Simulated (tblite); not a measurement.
Parent: `[F:1][C@H:2]1[CH2:3][SiH2:4][CH:5]=[CH:6][SiH2:7]1` with F1–C2–C3–Si4 -175°, C2–C3–Si4–C5 -46°, C3–Si4–C5–C6 14°, C5–C6–Si7–C2 14°, C4H9FSi2.

The geometries are computed with GFN2-xTB (gas phase). One conformer each, not checked by frequencies here.

```json
{"coordinate of the parent": "F1–C2", "value": "1.400 Å"}
{"coordinate of the parent": "C2–C3", "value": "1.518 Å"}
{"coordinate of the parent": "C3–Si4", "value": "1.899 Å"}
{"coordinate of the parent": "Si4–C5", "value": "1.885 Å"}
{"coordinate of the parent": "C5=C6", "value": "1.334 Å"}
{"coordinate of the parent": "C6–Si7", "value": "1.883 Å"}
{"coordinate of the parent": "C2–Si7", "value": "1.919 Å"}
{"coordinate of the parent": "F1–C2–C3", "value": "109.2°"}
{"coordinate of the parent": "F1–C2–Si7", "value": "108.2°"}
{"coordinate of the parent": "C3–C2–Si7", "value": "113.3°"}
{"coordinate of the parent": "C2–C3–Si4", "value": "111.4°"}
{"coordinate of the parent": "C3–Si4–C5", "value": "108.5°"}
{"coordinate of the parent": "Si4–C5–C6", "value": "125.1°"}
{"coordinate of the parent": "C5–C6–Si7", "value": "125.4°"}
{"coordinate of the parent": "C2–Si7–C6", "value": "106.9°"}
```

Question: In one relative the bonds that all share with the parent change as follows (parent's numbers): F1–C2 -0.006, C2–C3 -0.004, C3–Si4 +0.052, Si4–C5 -0.011, C5–C6 0.000, C6–Si7 +0.004, C2–Si7 +0.006 Å. Which is it?
A. `[F:1][C@@H:2]1[SiH2:3][CH:4]=[CH:5][SiH2:6][C@@H:7]1[CH:8]([Cl:9])[Cl:10]` with Si6–C7–C8–Cl9 48°, F1–C2–Si3–C4 -67°, C2–Si3–C4–C5 -16°, C4–C5–Si6–C7 -7°, C5–Si6–C7–C8 164°
B. `[CH2:1]=[N:2][C@@H:3]1[SiH2:4][CH:5]=[CH:6][SiH2:7][C@@H:8]1[F:9]` with C1–N2–C3–Si4 -108°, N2–C3–Si4–C5 -56°, C3–Si4–C5–C6 -15°, C5–C6–Si7–C8 -11°, C6–Si7–C8–F9 171°
C. `[O:1]=[CH:2][C@@H:3]1[SiH2:4][CH:5]=[CH:6][SiH2:7][C@H:8]1[F:9]` with O1–C2–C3–Si4 91°, C2–C3–Si4–C5 -58°, C3–Si4–C5–C6 -22°, C5–C6–Si7–C8 1°, C6–Si7–C8–F9 -81°

Answer: C. The changes in all of them (Å):

```json
{"SMILES": "F[C@@H]1[SiH2]C=C[SiH2][C@@H]1C(Cl)Cl", "F1–C2": "-0.001", "C2–C3": "+0.002", "C3–Si4": "+0.022", "Si4–C5": "0.000", "C5–C6": "0.000", "C6–Si7": "-0.003", "C2–Si7": "+0.001"}
{"SMILES": "C=N[C@@H]1[SiH2]C=C[SiH2][C@@H]1F", "F1–C2": "-0.004", "C2–C3": "-0.005", "C3–Si4": "+0.021", "Si4–C5": "-0.006", "C5–C6": "-0.001", "C6–Si7": "+0.003", "C2–Si7": "-0.002"}
{"SMILES": "O=C[C@@H]1[SiH2]C=C[SiH2][C@H]1F", "F1–C2": "-0.006", "C2–C3": "-0.004", "C3–Si4": "+0.052", "Si4–C5": "-0.011", "C5–C6": "0.000", "C6–Si7": "+0.004", "C2–Si7": "+0.006"}
```

Atoms are paired thus: F[C@@H]1[SiH2]C=C[SiH2][C@@H]1C(Cl)Cl: F1 = F1, C2 = C2, C3 = C7, Si4 = Si6, C5 = C5, C6 = C4, Si7 = Si3; C=N[C@@H]1[SiH2]C=C[SiH2][C@@H]1F: F1 = F9, C2 = C8, C3 = C3, Si4 = Si4, C5 = C5, C6 = C6, Si7 = Si7; O=C[C@@H]1[SiH2]C=C[SiH2][C@H]1F: F1 = F9, C2 = C8, C3 = C3, Si4 = Si4, C5 = C5, C6 = C6, Si7 = Si7.

Timing: 4 timed runs behind this (GFN2-xTB geometry optimisation; inputs of 16 to 19 atoms) took 0.92 to 1.7 s of wall time each, on one thread of Arm Neoverse N1 or Arm Neoverse V1. The hosts were shared with other jobs.
